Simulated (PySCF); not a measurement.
A series of derivatives of trifluoromethylgermane

Parent skeleton `[F:1][C:2]([F:3])([F:4])[GeH3:5]`; one hydrogen on atom 5 is replaced by X. Hydrogens on one atom are averaged.

PySCF calculation with geometry from PBE0-D3(BJ)/def2-SVP and GIAO PBE0/pcSseg-1 shieldings; rapidly exchanging positions averaged, gas phase, no relativistic terms, one conformer.

Referencing at the same level of theory: 19F against CFCl3; 13C, 1H vs TMS; 73Ge against GeMe4.

Parent (X = H): F1/F3/F4 -61.5, C2 135.8, Ge5 -232.1, H(Ge5) 4.17 ppm. Effects are Δδ = δ(X) − δ(H), positive for deshielding.

(1) Order these by the shift of F1/F3/F4, most shielded first.
A. X = OC2H5
B. X = allyl
C. X = CH=NH

(2) Order these by the shift of H(Ge5), most shielded first.
A. X = CH2NH2
B. X = CH=NH
C. X = OC2H5

(3) Order these by the shift of Ge5, most shielded first.
A. X = OC2H5
B. X = CH=NH
C. X = allyl
D. X = CH2NH2

## Answers

(1) A (-7.6 ppm), B (-2.5 ppm), C (+0.0 ppm).

(2) A (+0.05 ppm), B (+0.20 ppm), C (+0.80 ppm).

(3) B (+62.8 ppm), D (+75.6 ppm), C (+95.8 ppm), A (+170.8 ppm).

Unscaled 19F shifts against computed CFCl3 carry errors that often reach 10 to 50 ppm.

Time and hardware: 5 timed runs behind this (PBE0/pcSseg-1 NMR shielding; inputs of 8 to 15 atoms) needed 15 to 55 s of wall time each (median 39 s), on one thread of Arm Neoverse N1 or Arm Neoverse V1 (where recorded). Some hosts were shared with other jobs, which can slow a run.
